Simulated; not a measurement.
System: AlP, charge 0, triplet. AlP (SMILES [Al]=[P], triplet).
B3LYP-D3(BJ)/def2-TZVP minimum from the program:
```xyz
2

Al     0.0000     0.0000    -1.1909
P      0.0000     0.0000     1.0321
```
Charge 0, spin multiplicity 3.

Total energies in cc-pV(T+d)Z, 8 correlated electrons, 10 frozen orbitals. Radicals and triplets start from unrestricted determinants; spin-orbit coupling is neglected. Cores are frozen in correlated methods. No relativity. The UHF reference of AlP ([Al]=[P], triplet) is spin-contaminated (<S^2> 0.07 over the pure value). The determinant of AlP ([Al]=[P], triplet) is a saddle point of the SCF energy; a lower one exists at -582.63265 Eh, so the HF row is not the lowest UHF energy. That lower determinant gives a higher CCSD(T) energy (-582.82161 Eh) than the one used here.

| method | program | energy (Eh) | minus CCSDT(Q) (mEh) |
|---|---|---|---|
| HF | unnamed code | -582.62179 | 206.46 |
| MP2 | unnamed code | -582.78479 | 43.47 |
| CCSD | unnamed code | -582.81310 | 15.15 |
| CCSD(T) | unnamed code | -582.82522 | 3.03 |
| CCSDT(Q) | unnamed code | -582.82825 | 0.00 |

Rough core times of the program's runs on a shared machine: CCSD(T) 2 min, CCSDT(Q) 7 min.
